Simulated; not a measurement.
Ra35+, configuration [Kr] 4d10 4f7.

Method: scalar-relativistic Kohn-Sham, PBEsol, spin-polarised, spherical densities, finite nucleus; open shells are filled with parallel spins first (spin-orbit coupling, left out, can overturn this in heavy ions); Fermi nuclear charge, rms radius 5.7211 fm; computed with a radial shooting solver on a logarithmic mesh with Libxc functionals.

Energy parts (eV):
part                       energy
total                  -661273.73
kinetic                 766118.53
electron-nucleus      -1594810.77
Hartree                 177754.61
exchange-correlation    -10336.10

Orbitals (lengths in bohr, moments of r in powers of bohr; <r^-3> diverges for s and p1/2; r(max) is where P^2 peaks):
| orbital | occ. | eigenvalue (eV) | <r^-3> | <r^2> | <r^4> | r(max) |
|---|---|---|---|---|---|---|
| 1s down | 1 | -105361.0 | - | 0.0002965 | 2.477e-07 | 0.008788 |
| 1s up | 1 | -105361.0 | - | 0.0002965 | 2.477e-07 | 0.008788 |
| 2s up | 1 | -20400.18 | - | 0.004454 | 0.00003463 | 0.05167 |
| 2s down | 1 | -20399.72 | - | 0.004454 | 0.00003462 | 0.05167 |
| 2p up | 3 | -17400.51 | 39400 | 0.003896 | 0.00003023 | 0.04364 |
| 2p down | 3 | -17400.12 | 39410 | 0.003895 | 0.00003021 | 0.04364 |
| 3s up | 1 | -6001.769 | - | 0.02840 | 0.001212 | 0.1458 |
| 3s down | 1 | -5991.954 | - | 0.02834 | 0.001207 | 0.1457 |
| 3p up | 3 | -5157.207 | 9452 | 0.02991 | 0.001394 | 0.1474 |
| 3p down | 3 | -5147.000 | 9483 | 0.02983 | 0.001388 | 0.1473 |
| 3d up | 5 | -4375.143 | 1091 | 0.02478 | 0.001065 | 0.1202 |
| 3d down | 5 | -4367.233 | 1095 | 0.02469 | 0.001057 | 0.1201 |
| 4s up | 1 | -2334.227 | - | 0.1245 | 0.02184 | 0.3202 |
| 4s down | 1 | -2320.296 | - | 0.1249 | 0.02197 | 0.3204 |
| 4p up | 3 | -2044.115 | 2699 | 0.1400 | 0.02800 | 0.3377 |
| 4p down | 3 | -2031.067 | 2681 | 0.1405 | 0.02822 | 0.3380 |
| 4d up | 5 | -1741.685 | 294.5 | 0.1461 | 0.03175 | 0.3370 |
| 4d down | 5 | -1728.725 | 291.9 | 0.1469 | 0.03210 | 0.3374 |
| 4f up | 7 | -1430.965 | 69.42 | 0.1318 | 0.02824 | 0.2858 |
| 4f down | 0 | -1416.015 | 69.02 | 0.1330 | 0.02884 | 0.2867 |

The highest occupied level is 4f up at -1431.0 eV. For comparison, the ionisation energy in NIST's Atomic Spectra Database is 1460 eV (theoretical). In exact Kohn-Sham theory the highest level is minus the ionisation energy, but local and semilocal functionals leave it too shallow, through self-interaction and a potential that decays too fast; potentials with the right tail come closer. Spin moment in Bohr magnetons: 7. The electron density at the nucleus is 4.835e+06 e/bohr^3 (large components only).

Cost: the calculation behind this took 0.21 s on one thread (processor not recorded).
